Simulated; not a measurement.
The numbers below are computed, except where a source is named.
Exchange energies: the exact (Fock) value of the Kohn-Sham orbitals and density-functional approximations, in hartree. Species: Fr+ [Rn]; As4+ [Ar] 3d10 4s1. Code: a radial shooting solver on a logarithmic mesh with Libxc functionals. Model: non-relativistic Kohn-Sham, r2SCAN, spin-polarised, spherical densities, point nucleus; meta-GGA in the generalised Kohn-Sham scheme. Every spin shell is full or empty, so the densities are truly spherical. Functionals are evaluated on that one density, not self-consistently.

functional,Fr+,As4+
exact,-394.297,-80.2423
LDA,-379.64,-75.643
B88,-394.33,-80.347
PBE,-392.75,-79.952
revPBE,-393.06,-80.129
RPBE,-393.19,-80.191
WC,-391.73,-79.466
AM05,-380.35,-76.062
G96,-395.94,-80.551
EV93,-391.96,-80.408
APBE,-394.99,-80.649
SCAN,-394.33,-80.464
TASK,-387.22,-78.292

Of two timed runs behind this, the shorter needed 0.25 s of wall time and the longer 0.4 s, on one thread (processor not recorded).
